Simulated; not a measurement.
Compare A (`C[Si]1(F)CS1`) with its isomer B (`F/C=C(\[SiH3])S`).

Isolated molecules relaxed with PBE0-D4/def2-TZVP; ΔE leaves out vibrations. CCSD(T)/CBS is the MP2 limit (def2-TZVPP, def2-QZVPP) plus CCSD(T) − MP2 in def2-TZVPP, frozen cores. DFT in def2-TZVPP. B3LYP here is the variant with VWN-RPA as its local correlation; programs differ in this. One conformer a species, not always the lowest.

**Question.** Which is lower in electronic energy at CCSD(T)/CBS, and by how much? (Best estimate.)

**Answer.** The calculation gave: A, by 83.0 kcal/mol.

**Question.** Give E(B) − E(A) in kcal/mol with B2PLYP, ωB97M-V, B3LYP-D4, MP2/def2-TZVPP, PBE0-D4, HF/def2-TZVPP, B3LYP. (An estimate is asked.)

**Answer.** Computed: B2PLYP 80.8, ωB97M-V 82.2, B3LYP-D4 77.7, MP2/def2-TZVPP 86.0, PBE0-D4 82.5, HF/def2-TZVPP 78.3, B3LYP 77.9. None reverses the order clearly.

Largest T1 diagnostic: 0.013.

From PBE to PBE0 (25 % exact exchange), in def2-TZVPP and without D4, E(B) − E(A) moves by +3.6 kcal/mol. In def2-TZVPP, CCSD(T) changes the Hartree–Fock value by +2.3 kcal/mol (the triples alone add −0.4 kcal/mol) and MP2 changes it by +7.6 kcal/mol.

Wall-clock times of runs on species here (10 atoms): PBE0-D4/def2-TZVPP single point (2 runs), 2.6 to 3.2 s each; CCSD(T)/def2-TZVPP single point (2 runs), 1.7 to 2.3 min each. They ran on 4 threads of Arm Neoverse V1 or Arm Neoverse V2. The hosts were shared, so the times are rough. The program was a development build.
